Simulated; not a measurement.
The numbers below are computed, except where a source is named.
Initial-state core-level shifts of neutral lawrencium when its valence configuration changes from [Rn] 5f14 7s2 7p1. Code: a radial shooting solver on a logarithmic mesh with Libxc functionals. Model: scalar-relativistic Kohn-Sham, PBE, spin-polarised, spherical densities, finite nucleus; open shells are filled with parallel spins first (spin-orbit coupling, left out, can overturn this in heavy ions); Fermi nuclear charge, rms radius 5.95 fm (estimated from 0.836 A^(1/3) + 0.57 fm). Shifts are changes of the shell-averaged eigenvalues in eV (positive: less bound); the change of the density at the nucleus, which sets a Mossbauer isomer shift, is in e/bohr^3, on a base of 1.782e+07.

valence,3p,4d,5s,6s,density at nucleus
5f13.5 7s2 7p1.5,-4.898,-4.864,-4.814,-3.736,+235
5f13 7s2 7p2,-9.929,-9.848,-9.730,-7.457,+480
5f13 6d1 7s2 7p1,-6.857,-6.776,-6.656,-4.318,+352
5f14 7s1 7p2,-1.585,-1.589,-1.592,-1.620,-422
5f13.5 6d0.5 7s2 7p1,-3.430,-3.394,-3.342,-2.220,+176
5f13.5 6d0.5 7s1 7p2,-4.953,-4.921,-4.872,-3.763,-270
5f14 6d1 7s1 7p1,+0.997,+0.997,+1.003,+1.086,-457
5f14 6d1 7p2,-0.720,-0.723,-0.719,-0.660,-880
5f14 6d0.5 7s1.5 7p1,+0.500,+0.500,+0.503,+0.544,-237

Cost: 10 timed runs behind this took 0.35 to 0.37 s of wall time each (median 0.36 s), on one thread (processor not recorded).
